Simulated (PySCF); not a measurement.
# An excited-state table with gaps

Species: C₂H₈N₂Si₂.
Numbering: `[N:1]#[C:2][CH2:3][SiH2:4][SiH2:5][NH2:6]` (hydrogens: H7, H8 on C3; H9, H10 on Si4; H11, H12 on Si5; H13, H14 on N6)

Computed, not measured: TDDFT CAM-B3LYP/def2-SVPD, vertical, gas phase, core orbitals frozen in the response in PySCF 2.14.0, density-fitted response routines. The structure is a single GFN2-xTB conformer in the gas phase; no vibrational or solvent corrections. Torsions of this conformer, `[N:1]#[C:2][CH2:3][SiH2:4][SiH2:5][NH2:6]`: C2–C3–Si4–Si5 -56°, C3–Si4–Si5–N6 3°, H–N6–Si5–Si4 49°, H–N6–Si5–Si4 -172°.

Lowest singlets, with some entries withheld (?).

```
state  E (eV)       f     main configurations (H = HOMO, L = LUMO)
   S1    5.80  0.0040                                    H→L (93%)
   S2    6.83  0.0037                     H→L+1 (64%), H-1→L (15%)
   S3    6.90   0.054        H-1→L (52%), H→L+1 (20%), H-2→L (15%)
   S4       ?       ?                                            ?
   S5    7.46  0.0057  H-1→L+4 (22%), H-2→L+4 (20%), H-1→L+1 (10%)
   S6       ?       ?                                            ?
   S7    7.52   0.020                     H-2→L (63%), H-1→L (18%)
   S8    7.75  0.0097                  H-1→L+1 (51%), H-1→L+4 (9%)
```

(1) Fill in the withheld entries.

(2) What is the mean static polarisability from the same response equations?

(3) How far apart are S2 and S6, in eV and cm⁻¹?

(4) Where do the lowest triplets lie (Tamm–Dancoff)?

Results:

(1) 
- S4: E = 7.32 eV; f = 0.027; H→L+3 (49%), H→L+2 (21%)
- S6: E = 7.50 eV; f = 0.0095; H→L+2 (42%), H→L+3 (32%)

(2) 88.6 au (13.13 Å³), with principal values 76.4, 94.1 and 95.3 au.

(3) 7.499 − 6.835 = 0.664 eV, or about 5360 cm⁻¹.

(4) T1 5.45 eV, H→L (85%); T2 6.17 eV, H-1→L (58%), H-2→L (16%); T3 6.30 eV, H→L+1 (57%), H-1→L+1 (12%), H→L+2 (11%). E(S1) − E(T1) = +0.35 eV.

Timing: the TDDFT CAM-B3LYP/def2-SVPD run behind this (14 atoms in its input) took 28 s on one thread (processor not recorded).
